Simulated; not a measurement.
InH2(NCS) (CH2InNS). The state is a singlet with charge 0. Geometry r2SCAN-D4/def2-SVP; atoms count from 1.

```xyz
6

In   -1.124   -0.458    0.879
H    -0.529   -0.874    2.421
H    -2.611   -0.418    0.049
N     0.411    0.194   -0.345
C     1.324    0.544   -1.040
S     2.528    1.011   -1.964
```

In the def2 sets In takes a core potential; there is no spin–orbit coupling.

**Question.** Estimate the Mulliken populations from the PBE0/def2-TZVP orbitals of the program.

**Answer.** 
| atom | charge (e) |
| --- | --- |
| In1 | 0.53 |
| H2 | -0.05 |
| H3 | -0.05 |
| N4 | -0.33 |
| C5 | 0.13 |
| S6 | -0.23 |
Mulliken values and Mayer orders depend strongly on the basis.

**Question.** And the Mayer bond orders between bonded heavy atoms (over 0.3)?

**Answer.** In1–N4 0.81 (2.07 Å); N4–C5 2.07 (1.20 Å); C5–S6 2.01 (1.59 Å).
